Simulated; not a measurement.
Reactions of `CO[SiH](C)O[Si](O)(O)O`.

Gas-phase electronic energies from the program, PBE0-D4/def2-TZVP geometries. CBS: MP2 limit from def2 TZ/QZ plus the TZ coupled-cluster correction, frozen cores. This one scheme is used for every species. Functionals use def2-TZVPP. One conformer a species, not always the lowest.

| reaction | ωB97X-V (kJ/mol) | CCSD(T)/CBS(def2) (kJ/mol) |
| --- | --- | --- |
| `CO[SiH](C)O[Si](O)(O)O` + H₂ → `CO[SiH2]C` + `O[Si](O)(O)O` | 114 | 118 |
| `CO[SiH](C)O[Si](O)(O)O` + `CCO` → `CCO[Si](O)(O)O` + `CO[SiH](C)O` | 18 | 19 |
| `CO[SiH](C)O[Si](O)(O)O` → `CO[Si]C` + `O[Si](O)(O)O` | 326 | 318 |
| `CO[SiH](C)O[Si](O)(O)O` + NH₃ → `CO[SiH](C)N` + `O[Si](O)(O)O` | 68 | 70 |

Largest T1 diagnostic: 0.014, for `CO[Si]C`.

Wall times of runs on species here: PBE0-D4/def2-TZVP vibrational analysis (6 runs), 0.15 s to 4.1 min each. They ran on 2 to 4 threads of AMD EPYC 7R13 or Arm Neoverse V2 (where recorded). Some shared hosts; development build.
